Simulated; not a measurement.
Results of a calculation; reference values are marked as such.
All-electron atom: Pu21+ in [Xe] 4f14 5d5. Level of theory: Dirac Kohn-Sham, exchange-only PBE, spin-unpolarised, spherical densities, finite nucleus; open shells fill j = l - 1/2 first; Fermi nuclear charge, rms radius 5.8948 fm (a radial shooting solver on a logarithmic mesh with Libxc functionals).

X-ray form factor f0, the Fourier transform of the density (f0(0) = 73):

sin(theta)/lambda (1/angstrom),f0 (electrons)
0.05,72.785
0.1,72.146
0.15,71.108
0.2,69.705
0.25,67.985
0.3,66.003
0.4,61.488
0.5,56.625
0.6,51.803
0.8,43.224
1,36.485
1.25,30.087
1.5,25.124
2,18.312

Timing: the calculation behind this took 0.2 s of wall time on one thread (processor not recorded).
